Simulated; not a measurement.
Species: H. Configuration: 1s1 (the NIST ground configuration).

All-electron calculation, scalar-relativistic Kohn-Sham, r2SCAN, spin-unpolarised, spherical densities, finite nucleus; meta-GGA in the generalised Kohn-Sham scheme; Gaussian nuclear charge, rms radius 0.8783 fm; without spin polarisation the odd electron is poorly described. Program: a radial shooting solver on a logarithmic mesh with Libxc functionals.

Energy parts (eV):
total: -12.323
kinetic: 12.003
electron-nucleus: -25.540
Hartree: 7.867
exchange-correlation: -6.653

Orbitals (lengths in bohr, moments of r in powers of bohr; r(max) is where P^2 peaks; r(90%) holds 90 % of the orbital's charge):
orbital	occ.	eigenvalue (eV)	r(max)	r(90%)	<r^2>
1s	1	-6.6505	1.041	2.94	3.627

The highest occupied level is 1s at -6.650 eV. The density falls to 0.001 e/bohr^3 at r = 3.00 bohr.

Run on one thread of a shared host, so times are rough (Arm Neoverse N1): 0.08 s of CPU time, 0.08 s wall, 22 iterations on 2189 mesh points.
